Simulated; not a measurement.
# Counterpoise correction, worked out

The pair of SiH3Cl (SMILES [SiH3]Cl, atoms 1–5) and CHF3 (SMILES FC(F)F, atoms 6–10), both closed shells, in one local arrangement (a lower one may exist), relaxed at PBE0-D4/def2-TZVP:

```xyz
10
angstrom
Si 0.3814 0.0581 -2.0295
Cl -0.8791 -1.4136 -1.3231
H -0.0236 1.3457 -1.4251
H 0.2368 0.1019 -3.5024
H 1.7669 -0.2956 -1.6515
F -0.1337 -0.0348 3.2865
C -0.3254 -0.0122 1.9695
F -1.0848 1.0399 1.6702
F 0.8601 0.1457 1.3756
H -0.7985 -0.9350 1.6297
```

Basis: def2-TZVPPD; cores frozen in the correlated methods.

MP2 total energies in eV:

| system | geometry | basis functions | energy |
| --- | --- | --- | --- |
| pair | pair | all | -29617.27905 |
| SiH3Cl | as in the pair | all (partner as ghosts) | -20424.10014 |
| CHF3 | as in the pair | all (partner as ghosts) | -9193.09523 |
| SiH3Cl | as in the pair | its own | -20424.08190 |
| CHF3 | as in the pair | its own | -9193.08451 |
| SiH3Cl | free (PBE0-D4 minimum) | its own | -20424.08213 |
| CHF3 | free (PBE0-D4 minimum) | its own | -9193.08404 |

Problem. Work out the interaction energy with and without the counterpoise correction, the superposition error, and the binding energy from the relaxed fragments.

Solution. Without correction: -29617.27905 − (-20424.08190) − (-9193.08451) = -0.11264 eV.
With correction (each fragment in the whole basis): -29617.27905 − (-20424.10014) − (-9193.09523) = -0.08368 eV = -1.93 kcal/mol.
The superposition error is the difference, 0.02896 eV, 26 % of the uncorrected value: each fragment borrows its partner's functions.
Deformation from the free shapes: 0.00023 eV for SiH3Cl and -0.00047 eV for CHF3 (a small negative value is possible, since the free shapes are minima of another method).
Binding energy from relaxed fragments: -0.08368 + 0.00023 + (-0.00047) = -0.08392 eV = -1.94 kcal/mol (electronic, without zero-point energy; negative means bound). For comparison, the corrected interaction energy by CCSD(T) at an estimated basis limit (MP2 extrapolated from triple and quadruple zeta, plus CCSD(T) − MP2 in triple zeta) is -0.098 eV.

T1 diagnostic: at most 0.013.

For scale, one of the runs: CCSD(T)/def2-TZVPPD, 324 basis functions (an equivalent command: `dft run in.yaml --threads 2 --backend cuda`). Time: 16 s of wall clock on 2 CPU threads and a share of one NVIDIA H100; the host was shared. Peak host memory: 0.84 GiB.
